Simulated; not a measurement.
C$_{2}$H$_{7}$NSi, SMILES `CC1N[SiH2]1` from Hartree–Fock to CCSD(T)

Cartesian coordinates in Å:
```
C -1.338 -0.688 -0.218
C -0.004 -0.322 0.369
N 1.131 -0.265 -0.602
Si 0.892 1.266 0.159
H -1.534 -0.119 -1.130
H -1.373 -1.751 -0.478
H -2.144 -0.485 0.492
H 0.219 -0.844 1.303
H 1.910 -0.880 -0.415
H 1.804 1.719 1.236
H 0.436 2.369 -0.715
```

The species carries charge 0 and has multiplicity 1. Geometry: relaxed with PBE0-D4/def2-TZVP. Frozen core, restricted reference. CBS rows extrapolate triple and quadruple zeta; past MP2 they add the triple-zeta difference.

| basis | HF (Eh) | MP2 corr. | CCSD corr. | (T) | CCSD(T) total |
| --- | --- | --- | --- | --- | --- |
| def2-SVP | ? | -0.55196 | -0.60061 | -0.01901 | ? |
| def2-TZVPP | ? | -0.67999 | -0.71984 | ? | ? |
| def2-QZVPP | -423.22937 | -0.72543 | – | – | – |
| CBS(def2) | -423.23154 | -0.75908 | ? | as TZ | ? |

Fill in the withheld values. (Estimate.)

The calculation gave: def2-SVP HF (Eh): -422.95424; def2-SVP CCSD(T) total: -423.57386; def2-TZVPP HF (Eh): -423.21359; def2-TZVPP (T): -0.03008; def2-TZVPP CCSD(T) total: -423.96351; CBS(def2) CCSD corr.: -0.79893; CBS(def2) CCSD(T) total: -424.06055.

Wall-clock times of runs on this molecule (11 atoms): PBE0-D4/def2-SVP single point, 1.4 s; CCSD(T)/def2-SVP single point, 4.5 s; PBE0-D4/def2-TZVP relaxation, 34 s; CCSD(T)/def2-TZVPP single point, 8 min. They ran on 2 threads of Arm Neoverse V1. The hosts were shared with other jobs. The program was a development build.
